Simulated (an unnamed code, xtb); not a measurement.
**Relative energy of two isomers of BFH6P2**

Structure a: `FP[BH2-][PH3+]`, a singlet. Structure b: `F[B@@H-](P)[PH3+]`, a singlet. Both are isolated molecules in the gas phase, relaxed with BLYP-D3(BJ)/def2-SVP; the shapes shown needn't be the lowest conformers.

a (Å):

```csv
atom,x (Å),y (Å),z (Å)
B,0.4018,-0.9264,1.1315
F,1.8953,0.5995,-0.6943
P,2.2130,-0.2364,0.7378
P,-0.2531,-1.6869,-0.5329
H,2.7576,-1.4338,0.1132
H,-0.3667,-0.0133,1.3900
H,0.4446,-1.8236,1.9619
H,0.4020,-2.8660,-0.9935
H,-0.0669,-0.8214,-1.6463
H,-1.6235,-2.0616,-0.7178
```

b (Å):

```xyz
10

B    -2.6024    1.3002    0.8462
F    -2.7427    2.5928    1.3142
P    -2.2434    1.1861   -1.1346
P    -0.7962    0.5119    1.6781
H    -3.3367    0.4587    1.3592
H    -2.3743   -0.2494   -1.2177
H    -3.6278    1.3971   -1.4755
H    -0.6526    0.4552    3.0996
H     0.4990    1.0145    1.3373
H    -0.6018   -0.8660    1.3683
```

Energies in hartree; the thermal terms are from BLYP-D3(BJ)/def2-SVP harmonic frequencies (ideal gas, rigid rotor, one conformer each, 298.15 K, 1 atm) and include the zero-point energy:

|  | a | b |
| --- | --- | --- |
| E, CCSD(T)/def2-SVP | −809.378093 | −809.407481 |
| E, MP2/def2-SVP | −809.304351 | −809.333390 |
| E, MP2/def2-TZVPP | −809.861195 | −809.880816 |
| zero-point energy | 0.059493 | 0.057520 |
| H(298 K) − E | 0.067211 | 0.066227 |
| G(298 K) − E | 0.028886 | 0.025321 |

Correct the CCSD(T) difference for the basis set by the MP2 change, then work out ΔE, ΔE₀, ΔH and ΔG for a → b in kJ/mol (1 Eh = 2625.50 kJ/mol) and the equilibrium ratio [b]/[a].

1. Differences b − a: CCSD(T) −0.029388, MP2 in the small set −0.029039, MP2 in the large set −0.019621 Eh.
2. ΔE = −0.029388 + (−0.019621 − (−0.029039)) = −0.019970 Eh = −52.43 kJ/mol.
3. ΔE₀ = ΔE + ΔZPE = −0.019970 + (−0.001973) Eh = −57.61 kJ/mol.
4. ΔH = ΔE + (−0.000984) Eh = −55.01 kJ/mol.
5. ΔG = ΔE + (−0.003565) Eh = −61.79 kJ/mol, so ΔS = (ΔH − ΔG)/T = +22.7 J/(mol K).
6. kT = 0.9442 mEh, so K = [b]/[a] = exp(−ΔG/kT) = exp(+24.93) ≈ 6.7 × 10^10.

Structure b is favoured at this temperature. An error of 4 kJ/mol in ΔG would change K by a factor of 5. The basis-set step is large, which makes the value less sure. Mirror images and further conformers aren't counted.

As drawn, b has 1 B–F, 1 P–H in place of 1 F–P, 1 B–H.

Other levels gave ΔE = −74.8 (BLYP-D3(BJ)/def2-SVP); −82.3 (HF/def2-SVP); −76.2 (MP2/def2-SVP); −77.2 (CCSD(T)/def2-SVP) kJ/mol. The correlated steps freeze 12 core orbitals. Programs: unnamed code.
